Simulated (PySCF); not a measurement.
SeSn (SMILES [Se]=[Sn]), singlet, geometry from GFN2-xTB (such geometries of metal compounds can be far from the true shape) (all electrons, no relativity).

PySCF was given this input:
```python
from pyscf import gto, scf, dft

mol = gto.M(
    atom='''
Sn   -0.000000   -0.000000   -0.946166
Se    0.000000    0.000000    1.391421
''',
    basis='sto-3g',
    charge=0,
    spin=0,
    verbose=4,
)

mf = dft.RKS(mol)
mf.xc = 'blyp'
mf.grids.atom_grid = (99, 590)
mf.grids.prune = None
mf.kernel()
```

### Question
What does this run give for the total energy, Mulliken (on the basis functions themselves) charges in atom order, nuclear repulsion energy, dipole moment?

### Answer

```
Item                                                                             Result
------------------------------------------------------------------  -------------------
total energy                                                              -8339.9645 Eh
Mulliken (on the basis functions themselves) charges in atom order  Sn1 0.27, Se2 -0.27
nuclear repulsion energy                                                    384.8418 Eh
dipole moment                                                                    1.99 D
```
